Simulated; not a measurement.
C2H7AlSi, SMILES `C[CH]1[AlH][SiH2]1`. Total charge 0; spin multiplicity 1.

Cartesian coordinates in Å:
```
C 1.208 -0.863 -0.462
C -0.004 0.042 -0.392
Al -1.943 -0.074 -0.219
Si -0.470 1.172 1.084
H 2.146 -0.298 -0.491
H 1.252 -1.515 0.414
H 1.185 -1.510 -1.344
H -0.038 0.736 -1.262
H -3.224 -0.778 -0.830
H 0.024 2.579 1.126
H -0.137 0.507 2.377
```

Problem. List the harmonic frequencies (cm⁻¹, unscaled) at PBE0-D4/def2-TZVP. (Best estimate.)

Solution. Computed: 164, 200, 214, 327, 377, 398, 432, 534, 575, 627, 690, 820, 919, 951, 1069, 1123, 1259, 1400, 1483, 1491, 1920, 2179, 2194, 2899, 3026, 3085, 3107.

Problem. Is this a minimum?

Solution. Yes, all 27 modes are real.

Problem. Give the ideal-gas thermochemistry at 298.15 K and 1 bar (rigid rotor, harmonic oscillator; point group C1, symmetry number 1).

Solution. Zero-point energy 200.2 kJ/mol; H(298) − E = 220.4 kJ/mol; entropy 329.8 J/(mol·K), of which translation 164.4, rotation 110.0, vibration 55.4; G(298) − E = 122.0 kJ/mol.

Wall-clock times of runs on this molecule (11 atoms): PBE0-D4/def2-TZVP relaxation, 28 s; PBE0-D4/def2-TZVP vibrational analysis, 3.7 min. They ran on 2 threads of Arm Neoverse V1. The hosts were shared, so the times are rough. The program was a development build.
